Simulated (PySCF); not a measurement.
**Dipole moment and polarisability of CrCp(SiMe3)(CO)3**

Species: CrCp(SiMe3)(CO)3, C11H14CrO3Si (singlet state).
Structure used (PBE0-D3(BJ)/def2-SVP), in Å, numbered top down from 1:
```
atom  x, y, z in Å
Cr1   -1.199    0.049    0.286
C2    -2.105   -0.674    2.111
C3    -1.955    0.743    2.189
C4    -0.570    1.039    2.117
C5     0.136   -0.189    1.998
C6    -0.813   -1.246    1.994
H7    -3.047   -1.221    2.140
H8    -2.760    1.470    2.285
H9    -0.124    2.032    2.150
H10    1.217   -0.304    1.973
H11   -0.586   -2.308    1.915
Si12   1.033   -0.010   -0.872
C13    2.146    1.396   -0.259
C14    1.960   -1.625   -0.519
C15    0.927    0.152   -2.749
H16    3.114    1.326   -0.782
H17    2.347    1.349    0.822
H18    1.715    2.383   -0.486
H19    2.134   -1.802    0.553
H20    1.427   -2.495   -0.929
H21    2.945   -1.573   -1.012
H22    0.336   -0.662   -3.194
H23    0.479    1.111   -3.050
H24    1.943    0.104   -3.175
C25   -0.949    1.582   -0.646
O26   -0.851    2.597   -1.190
C27   -2.860    0.183   -0.440
O28   -3.918    0.263   -0.883
C29   -1.121   -1.369   -0.840
O30   -1.145   -2.302   -1.521
```

Level: PBE0/def2-SVPD (PySCF), static field, nuclei fixed, core orbitals frozen in the response. The polarisability tensor in these axes (au):

```
x   193.85  -0.47  -9.35
y    -0.47 172.86   0.24
z    -9.35   0.24 183.04
```

Question: Give the principal values, the mean and the anisotropy Δα = √{½[(α1 − α2)² + (α2 − α3)² + (α1 − α3)²]}.

Answer: Principal values 172.85, 177.65 and 199.25 au; mean 183.25 au = 27.16 Å³ = 30.21 × 10⁻⁴⁰ C²·m²/J; Δα = 24.36 au (13 % of the mean).

Question: What is the dipole moment, and where does it point?

Answer: (1.49, -0.30, 3.36) D, 3.69 D in size, pointing from the negative to the positive side. Measured along this direction, the outermost atoms are H22 and H23 at the negative end and H10 at the positive end.

Question: Estimate the molar refractivity from the static electronic polarisability.

Answer: Lorentz–Lorenz: R = (4π/3)N_A α = 2.5225 cm³/(mol·Å³) × 27.16 Å³ = 68.5 cm³/mol, in the limit of long wavelengths.

Question: Form Σ f/ω² (atomic units) for the 15 lowest TDDFT singlets, given as eV and f, and set it beside the mean polarisability, which is this sum over all singlets: 3.82, 0.0032; 3.94, 0.0029; 4.09, 0.0001; 4.18, 0.0010; 4.35, 0.0015; 4.63, 0.0011; 4.66, 0.0029; 4.74, 0.0091; 4.84, 0.0000; 4.90, 0.0000; 4.99, 0.0317; 5.13, 0.0024; 5.24, 0.0006; 5.38, 0.0147; 5.42, 0.0013.

Answer: They add up to 2.28 au, 1.2 % of the 183.25 au; the largest single term is 0.94 au, from the state at 4.99 eV. Terms in order: 0.16, 0.14, 0.00, 0.04, 0.06, 0.04, 0.10, 0.30, 0.00, 0.00, 0.94, 0.07, 0.02, 0.38, 0.03 au. Higher excitations give the rest. The strengths listed sum to 0.073.

Question: What would n − 1 = 2πNα be for an ideal gas of these molecules at 350 K and 1 atm, electronic part alone?

Answer: N = p/kT = 2.0968 × 10¹⁹ cm⁻³, so n − 1 = 2π × N × 27.16 × 10⁻²⁴ cm³ = 3578 × 10⁻⁶ at long wavelengths, for an ideal gas.

Question: Along which axes do the principal values lie, and how far do the nuclei extend along each?

Answer: Largest value along (0.87, -0.02, -0.50), where the nuclei span 6.95 Å; middle along (0.50, -0.01, 0.87), 5.04 Å; least along (0.02, 1.00, -0.01), 5.05 Å. 

Question: What depolarisation ratio follows for Rayleigh scattering of linearly polarised light, taking the static tensor?

Answer: ρ = 3Δα²/(45ᾱ² + 4Δα²) = 1780.6/(1511159 + 2374.2) = 0.00118.

Geometry: PBE0-D3(BJ)/def2-SVP; no solvent, vibrations or thermal averaging.

Cost: the TDDFT PBE0/def2-SVPD run behind this (30 atoms in its input) took 3.4 min (wall time) on 2 threads of AMD EPYC 9R45, with a peak memory of 4 GiB. The host was shared with other jobs.
